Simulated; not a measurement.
Born–Oppenheimer molecular dynamics of C₂H₈OSi₂ (13 atoms, charge 0, multiplicity 1). It goes on from the last frame of an earlier run, with new velocities.

The calculation used RKS PBE0/STO-3G.

| Property | Result |
| --- | --- |
| ensemble | NVT, Nosé–Hoover chain |
| time step | 0.5 fs |
| steps asked | 266 |
| set temperature | 400 K |
| thermostat | time constant 50 fs, chain length 5 |
| seed | 706804 |

First frame:

```xyz
13
Properties=species:S:1:pos:R:3
C -2.115 -0.721 0.251
O -0.816 -0.486 0.902
C -0.018 0.438 0.115
Si 1.431 -0.069 -1.074
Si 1.660 0.824 0.890
H -2.740 0.139 -0.008
H -1.911 -1.285 -0.664
H -2.701 -1.357 0.902
H -0.606 1.312 -0.260
H 1.836 0.789 -2.176
H 1.713 -1.464 -1.319
H 2.042 2.204 1.032
H 1.816 0.111 2.130
```

Problem. What does the run give?

Solution. The run went to its last step.

```json
{
 "steps done": "266",
 "time covered": "133 fs",
 "mean temperature over the second half": "431 K",
 "spread of the potential energy over the second half": "7.7 meV per atom",
 "mean potential energy of the second half above the start": "24.7 meV per atom"
}
```

The conserved energy stayed within 0.31 meV per atom of its start (net change 0.085 meV per atom), so the integration is sound. A run of 0.13 ps of so small a system gives no equilibrium averages. Limits of this set-up: minimal basis.

Problem. What happens to the structure?

Solution. The same pairs are bonded in the first frame and the last. Pairs count as bonded within 1.25 times the sum of covalent radii (0.12 Å more for H–H). The details hang on the random start.

Problem. How do temperature and energy run in time?

Solution. 
```tsv
time (fs)	T (K)	potential energy less start (eV)	conserved less start (meV/atom)
0.0	400	0.000	0.00
11.0	260	0.204	0.03
22.0	308	0.156	0.12
33.0	211	0.329	0.19
44.0	357	0.171	0.15
55.0	379	0.207	0.14
66.0	370	0.293	0.16
77.0	549	0.100	0.13
88.0	450	0.285	0.10
99.0	362	0.437	0.13
110.0	418	0.373	0.23
121.0	443	0.343	0.23
132.0	565	0.169	0.15
```

The run took 9 min on 1 thread of Intel(R) Xeon(R) Platinum 8488C (Sapphire Rapids) (shared host), peak memory 0.12 GiB.
